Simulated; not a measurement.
Values are calculated unless marked as measured or tabulated.
All-electron atom: Np XLVI in [Kr] 4d10 4f1 5d1 (not the ground configuration). Level of theory: scalar-relativistic Kohn-Sham, LDA (Slater exchange, Perdew-Wang correlation), spin-unpolarised, spherical densities, finite nucleus; Fermi nuclear charge, rms radius 5.7436 fm (a radial shooting solver on a logarithmic mesh with Libxc functionals). Some entries of the table are withheld. Estimate them.

| orbital | occ. | eigenvalue (hartree) | <1/r> (bohr^-1) |
|---|---|---|---|
| 1s | 2 | (1) | 124.9 |
| 2s | 2 | -895.6535 | 29.45 |
| 2p | 6 | -754.9967 | 24.48 |
| 3s | 2 | (2) | 10.92 |
| 3p | 6 | -242.9323 | 9.527 |
| 3d | 10 | -209.8115 | (3) |
| 4s | 2 | -120.2950 | 5.081 |
| 4p | 6 | -106.4557 | 4.541 |
| 4d | 10 | -93.46989 | 4.200 |
| 4f | 1 | -81.30788 | (4) |
| 5s | 0 | (5) | 2.797 |
| 5p | 0 | -59.59247 | 2.558 |
| 5d | 1 | -53.73754 | 2.387 |

Answer. 
(1) 1s eigenvalue (hartree): -4445.658
(2) 3s eigenvalue (hartree): -282.0561
(3) 3d <1/r> (bohr^-1): 8.821
(4) 4f <1/r> (bohr^-1): 3.937
(5) 5s eigenvalue (hartree): -65.51852

Timing: the calculation behind this needed 0.13 s of wall time on one thread (processor not recorded).
